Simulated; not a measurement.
Isoelectronic series with 58 electrons, each ion in its NIST ground configuration. Method: Dirac Kohn-Sham, PBE, spin-unpolarised, spherical densities, finite nucleus; open shells fill j = l - 1/2 first; Fermi nuclear charge, rms radius of each element as measured or else 0.836 A^(1/3) + 0.57 fm; computed with a radial shooting solver on a logarithmic mesh with Libxc functionals. Total energies (hartree) and orbital eigenvalues (hartree) (* marks an orbital that is empty in some or all of the ions):

ion            configuration  E (hartree)     4f7/2*      4f5/2      4d5/2
Ce          [Xe] 4f1 5d1 6s2   -8864.7740   -0.18897   -0.20115   -4.00173
Eu5+   [Kr] 4d10 4f5 5s2 5p5  -10845.7368   -2.50569   -2.53324   -7.38682
Er10+     [Kr] 4d10 4f10 5s2  -13068.6039   -6.20499   -6.25403  -12.20940
Ta15+     [Kr] 4d10 4f11 5s1  -15545.3019  -12.28044  -12.37069  -19.58119
Pt20+         [Kr] 4d10 4f12  -18286.2338  -19.90256  -20.05158  -28.52998
Ra30+         [Kr] 4d10 4f12  -24614.8839  -40.77915  -41.12856  -52.11860
Np35+         [Kr] 4d10 4f12  -28241.2654  -53.62509  -54.12454  -66.35780
Cf40+         [Kr] 4d10 4f12  -32209.1714  -68.04709  -68.73802  -82.21069
Lr45+         [Kr] 4d10 4f12  -36552.7631  -84.03217  -84.96274  -99.67331

Estimate the row of Bi25+ ([Kr] 4d10 4f12).

Answer. E (hartree) -21303.9551; 4f7/2* -29.52818; 4f5/2 -29.76271; 4d5/2 -39.50250.

Cost: 10 timed runs behind this needed 0.09 to 0.13 s of wall time each (median 0.095 s), on one thread (processor not recorded).
